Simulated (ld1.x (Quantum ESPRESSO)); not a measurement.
**LDA (PZ) TM dataset for F (Z = 9), non-relativistic all-electron reference.**

fluorine (F), norm-conserving Troullier–Martins (Kleinman–Bylander form), made with ld1.x (Quantum ESPRESSO) 7.5 (LDA (PZ), non-relativistic). Core [He], reference 2s2 2p4 (charge +1). Waves: 2p (bound): rc 1.05 bohr; 3d channel at -0.05 Ry: rc 0.85 bohr; 2s (bound): rc 0.50 bohr. Local part: the s channel. Core correction: none.

All-electron outer shells of the reference configuration (LDA (PZ), non-relativistic, ld1.x):

```tsv
shell	level (eV)	outermost node (bohr)	outermost maximum (bohr)
2s	-46.98	0.24	0.75
2p	-28.46	–	0.68
```

**Question.** Does the potential have ghost states?

**Answer.** No extra level below or beside the all-electron valence levels (p, d, s, f tested).

**Question.** Tests: 2s2 2p5; 2s2 2p3; 2s2 2p2; 2s2 2p4.5; 2s2 2p5.3; 2s1 2p5; 2s1 2p6. Which has the largest error in its energy relative to the reference configuration, and how large is it?

**Answer.** 2s2 2p2, with +199 meV (all-electron minus pseudo) on +99.26 eV.

The calculation behind this needed 0.91 s (wall time) on one thread (processor not recorded).
